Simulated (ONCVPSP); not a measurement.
## Pseudopotential generation for scandium (Sc): ONCV, PBE, scalar-relativistic.

* Element: scandium (Sc)
* Generator: ONCVPSP 4.0.1
* Type: optimised norm-conserving Vanderbilt (ONCV)
* Functional: PBE
* Relativity: scalar-relativistic
* Frozen core: [Ne]
* Valence charge: 11
* Reference configuration: 3s2 3p6 3d1 4s2
* Partial waves: 3s+4s: rc 1.90 bohr, ncon 5, nbas 9, qcut 7.5 1/bohr, 3 projectors, debl 2.4 Ha; 3p: rc 1.50 bohr, ncon 5, nbas 8, qcut 10 1/bohr, 2 projectors, debl 1.7 Ha; 3d: rc 2.75 bohr, ncon 5, nbas 9, qcut 5.6 1/bohr, 2 projectors, debl 2.2 Ha
* Local potential: polynomial inside 1.40 bohr (lpopt 2, dvloc0 0 Ha)
* Core correction: none

All-electron outer shells of the reference configuration (PBE, scalar-relativistic, ld1.x):

```csv
shell,level (eV),outermost node (bohr),outermost maximum (bohr)
2p,-388.26,–,0.23
3s,-55.04,0.42,0.92
3p,-33.63,0.39,0.97
4s,-4.18,1.33,3.14
3d,-3.23,–,1.10
```

Q: Estimate the cutoffs (Ha) at which the residual kinetic energy of the hardest occupied pseudo-wave falls to 1 and 0.1 mHa per electron.

A: 26 Ha and 37 Ha.

Q: What does a ghost test show?

A: No bound ghost flagged; no localised positive-energy state flagged.

Q: Which valence shell sets the plane-wave cutoff?

A: 3p: 26 Ha for 1 mHa per electron, against 18 Ha for 3s.

Its largest configuration-test error is -8.4 meV (3s2 3p6 3d1 4s0). 1 of 4 tests not solved or not reliable.

The ONCVPSP run behind this needed 3.2 s (wall time) on one thread (processor not recorded).
